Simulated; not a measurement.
Reactions of CH6F2GeSi (`[CH3][GeH]([F])[SiH2]F`).

Computed with an electronic-structure code on PBE0-D4/def2-TZVP structures; ΔE is electronic, products minus reactants. CCSD(T)/CBS adds triple-zeta CCSD(T) − MP2 to the extrapolated MP2 energy (def2 sets, frozen cores). This one scheme is used for every species, atoms too. No spin–orbit coupling; open shells (•) take unrestricted orbitals. Spin–orbit coupling would lower the free atoms: a little for C, F, Si; clearly for Ge. For Ge, Se outer-core shells are correlated without core-valence functions, so the limit isn't a true one: a few kJ/mol of doubt a bond, and 10 to 20 or more in all where bonds break to atoms. Scalar relativity is left out up to krypton. One conformer a species, not always the lowest.

```
                                                                  reaction  MP2/CBS(def2) (kJ/mol)
     `[CH3][GeH]([F])[SiH2]F` + `CCO` → `CC[O][GeH]([CH3])[F]` + `F[SiH3]`                     -60
   `[CH3][GeH]([F])[SiH2]F` + `B[SeH]` → `B[Se][SiH2]F` + `[CH3][GeH2][F]`                     -70
`[CH3][GeH]([F])[SiH2]F` + `N[SiH3]` → `F[SiH2]N[SiH3]` + `[CH3][GeH2][F]`                     -89
                    `[CH3][GeH]([F])[SiH2]F` → `[CH3][GeH2][F]` + `F[SiH]`                     217
             `[CH3][GeH]([F])[SiH2]F` + H₂ → `[CH3][GeH]([F])[SiH3]` + H–F                     100
                   `[CH3][GeH]([F])[SiH2]F` → C• + 2 F• + Ge• + 6 H• + Si•                    3861
`[CH3][GeH]([F])[SiH2]F` + `CC(=O)O` → `CC(=O)O[SiH2]F` + `[CH3][GeH2][F]`                    -104
              `[CH3][GeH]([F])[SiH2]F` + H₂ → `[CH3][GeH2][F]` + `F[SiH3]`                     -18
        `[CH3][GeH]([F])[SiH2]F` + H₂O → `[CH3][GeH]([OH])[F]` + `F[SiH3]`                     -52
                     `[CH3][GeH]([F])[SiH2]F` → `[CH3][Ge][F]` + `F[SiH3]`                     110
```

(1) Give the CCSD(T)/CBS values in the same order. (Estimate.)

Largest T1 diagnostic: 0.015, for `F[SiH]`.

Answers

(1) The program gave: -54, -60, -83, 203, 95, 3813, -99, -18, -47, 104 kJ/mol.

Wall-clock times of runs on species here (2 to 15 atoms): PBE0-D4/def2-TZVP relaxation (18 runs), 0.15 to 55 s each on 2 to 4 threads, plus one NVIDIA H100 GPU for 3 of the runs; PBE0-D4/def2-TZVP vibrational analysis (15 runs), 0.15 s to 4.9 min each on 2 to 4 threads, plus one NVIDIA H100 GPU for one of the runs. They ran on various AMD EPYC, Arm Neoverse and Intel Xeon processors (where recorded). Some hosts and some GPUs were shared with other jobs. The program was a development build.
